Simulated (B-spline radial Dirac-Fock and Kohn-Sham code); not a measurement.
# What relativity does to the binding energies of Ra¹²⁺

System: Ra¹²⁺, configuration 1s2 2s2 2p6 3s2 3p6 3d10 4s2 4p6 4d10 4f14 5s2 5p6 5d8.

Both columns are ΔSCF binding energies of the configuration average from an atomic code on a B-spline grid: non-relativistic Hartree-Fock with a point nucleus, and Dirac-Fock with a finite nucleus and the Coulomb interaction alone, averaged over the two j levels with weights 2j+1.

```tsv
shell	Hartree-Fock (eV)	Dirac-Fock (eV)	shift (eV)	shift (%)
1s	92323.9	104745.4	+12421.58	+13.45
2s	16129.6	19528.1	+3398.52	+21.07
2p	15559.9	16723.7	+1163.86	+7.48
3s	4181.4	5049.5	+868.10	+20.76
3p	3906.3	4238.7	+332.39	+8.51
4s	1187.5	1419.1	+231.59	+19.50
4p	1061.8	1146.5	+84.72	+7.98
4f	509.1	481.3	-27.84	-5.47
5s	393.3	448.6	+55.25	+14.05
5p	343.0	361.1	+18.11	+5.28
5d	256.7	253.8	-2.93	-1.14
```

Relativity binds 1s, 2s, 2p, 3s, 3p, 4s, 4p, 5s, 5p more strongly, among those listed most of all 2s in relative terms, and 4f, 5d more weakly, because the contracted s and p shells screen the nucleus better.

Values without a named source are computed, but for edge energies of neutral atoms, which are taken from tables.
